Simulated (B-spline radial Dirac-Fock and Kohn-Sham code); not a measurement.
Neutral californium: differential elastic cross section for electrons at 500 eV

Model: relativistic (Dirac) partial waves in the static field of the Dirac-Fock atom with Furness-McCarthy exchange, without polarisation or absorption potentials. Program: a radial finite-basis atomic code.

The run's input, task.json:

```json
{"items": [{
  "Z": 98,
  "q": 0,
  "cfg": [[1, 0, 2], [2, 0, 2], [2, 1, 6], [3, 0, 2], [3, 1, 6], [3, 2, 10], [4, 0, 2], [4, 1, 6], [4, 2, 10], [4, 3, 14], [5, 0, 2], [5, 1, 6], [5, 2, 10], [5, 3, 10], [6, 0, 2], [6, 1, 6], [7, 0, 2]],
  "A": 251,
  "rrms": 5.8435,
  "do": "elastic",
  "energies": [[500, 0]],
  "theta": [0, 1, 2, 3, 5, 7, 10, 15, 20, 25, 30, 40, 50, 60, 70, 80, 90, 100, 110, 120, 130, 140, 150, 160, 170, 180]
}]}
```

Launch: `python xray2_run.py task.json out`

```tsv
θ (°)	dσ/dΩ (a₀²/sr)	Sherman function
0	214	0.000
1	206	0.000
2	187	0.000
3	159	-0.001
5	100	-0.001
7	57.5	-0.001
10	25.4	0.001
15	9.29	0.014
20	5.18	0.033
25	3.44	0.041
30	2.03	0.035
40	0.260	-0.204
50	0.622	-0.035
60	1.07	0.077
70	0.478	0.201
80	0.0134	0.021
90	0.329	-0.292
100	0.584	-0.188
110	0.275	-0.210
120	0.00538	-0.242
130	0.141	0.164
140	0.207	0.085
150	0.0293	-0.024
160	0.217	-0.069
170	0.960	-0.015
180	1.41	0.000
```

The total elastic cross section is 16.1 a₀², the first transport cross section 3.95 a₀² and the second, weighted with (3/2) sin²θ, 5.43 a₀². The mean deflection is ⟨1 − cos θ⟩ = 0.246, and 11 % of the collisions scatter beyond 90°.

On this grid of angles the cross section has minima near 40°, 80°, 120°, 150°, from interference among the few low partial waves with large phase shifts.

Values without a named source are computed, but for edge energies of neutral atoms, which are taken from tables.
